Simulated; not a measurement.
Reaction (formal exchange of groups at the Se–B bond): `ClBB[SeH]` + `CBC` → `CBC[SeH]` + `BBCl`

Program: an electronic-structure code. Geometries: PBE0-D4/def2-TZVP. ΔE: electronic, gas phase. CBS: MP2 limit from def2 TZ/QZ plus the TZ coupled-cluster correction, frozen cores. DFT in def2-TZVPP. For Se outer-core shells are correlated without core-valence functions, which leaves a few kJ/mol of doubt a bond. Scalar relativity is left out up to krypton. One conformer a species, not always the lowest. Close contacts that the SMILES don't draw, and that count in the energies: Se···B 2.35 Å in `CBC[SeH]`.

(1) Is it downhill or uphill in electronic energy at CCSD(T)/CBS, and by how much? (Best estimate.)

(2) What do these levels give: r2SCAN0-D4, PBE-QIDH, PBE, CAM-B3LYP, MP2/CBS(def2), CCSD/CBS(def2)? (Estimate.)

Largest T1 diagnostic among the species: 0.014.

## Answers

(1) The program gave: Uphill: ΔE = +119.4 kJ/mol.

(2) The calculation gave: r2SCAN0-D4 123.0, PBE-QIDH 119.6, PBE 121.1, CAM-B3LYP 126.5, MP2/CBS(def2) 116.7, CCSD/CBS(def2) 121.5 kJ/mol.

The D4 term adds −4.2 kJ/mol with B3LYP and −2.0 kJ/mol with PBE0; it sums over pairs of atoms, weighted by their polarisabilities, and B3LYP, whose exchange is more repulsive, gets the larger term. At CCSD(T), def2-SVP lies +11.7 kJ/mol from the extrapolated value and def2-TZVPP −2.4 kJ/mol.

B3LYP here is the variant with VWN-RPA as its local correlation; programs differ in this.

Wall-clock times of runs on species here (6 to 11 atoms): PBE0-D4/def2-TZVPP single point (4 runs), 1.4 to 3 s each; r2SCAN0-D4/def2-TZVPP single point (4 runs), 2.7 to 5.5 s each; PBE0-D4/def2-TZVP relaxation (4 runs), 14 to 31 s each; PBE0-D4/def2-TZVP vibrational analysis (4 runs), 34 s to 2 min each. They ran on 2 to 4 threads of Arm Neoverse V1 or Arm Neoverse V2 (where recorded). Some hosts were shared, and the program was a development build.
